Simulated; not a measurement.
Results of a calculation; reference values are marked as such.
Species: No II. Configuration: [Rn] 5f12 7p3 (not the ground configuration).

Level of theory: Dirac Kohn-Sham, BLYP, spin-unpolarised, spherical densities, point nucleus; open shells fill j = l - 1/2 first (a radial shooting solver on a logarithmic mesh with Libxc functionals).

Energy parts (eV):
total: -1001712.93
kinetic: 1320884.30
electron-nucleus: -2672024.19
Hartree: 365333.91
exchange-correlation: -15906.95

Orbitals (lengths in bohr, moments of r in powers of bohr; <r^-3> diverges for s and p1/2):
| orbital | occ. | eigenvalue (eV) | <r^-3> |
|---|---|---|---|
| 1s1/2 | 2 | -150035.7 | - |
| 2s1/2 | 2 | -29204.46 | - |
| 2p1/2 | 2 | -28229.32 | - |
| 2p3/2 | 4 | -21728.17 | 51760 |
| 3s1/2 | 2 | -7619.338 | - |
| 3p1/2 | 2 | -7180.710 | - |
| 3p3/2 | 4 | -5642.361 | 13450 |
| 3d3/2 | 4 | -4986.335 | 2418 |
| 3d5/2 | 6 | -4696.336 | 1739 |
| 4s1/2 | 2 | -2068.052 | - |
| 4p1/2 | 2 | -1865.555 | - |
| 4p3/2 | 4 | -1444.175 | 3756 |
| 4d3/2 | 4 | -1134.727 | 648.3 |
| 4d5/2 | 6 | -1061.043 | 451.5 |
| 4f5/2 | 6 | -653.2513 | 118.3 |
| 4f7/2 | 8 | -632.5382 | 109.0 |
| 5s1/2 | 2 | -497.3144 | - |
| 5p1/2 | 2 | -413.1043 | - |
| 5p3/2 | 4 | -301.7703 | 985.6 |
| 5d3/2 | 4 | -181.0148 | 147.3 |
| 5d5/2 | 6 | -164.6427 | 100.5 |
| 5f5/2 | 6 | -30.5924 | 15.39 |
| 5f7/2 | 6 | -28.0243 | 13.77 |
| 6s1/2 | 2 | -85.9836 | - |
| 6p1/2 | 2 | -60.0107 | - |
| 6p3/2 | 4 | -41.4328 | 153.5 |
| 7p1/2 | 2 | -9.8319 | - |
| 7p3/2 | 1 | -7.6778 | 18.54 |

The highest occupied level is 7p3/2 at -7.678 eV. Summed over all electrons, <r^2> = 91.44 bohr^2, which gives a Langevin (diamagnetic) susceptibility term of -72.4 x 10^-6 cm^3/mol.

Timing: the run behind this took 0.3 s of wall time on one thread (processor not recorded).
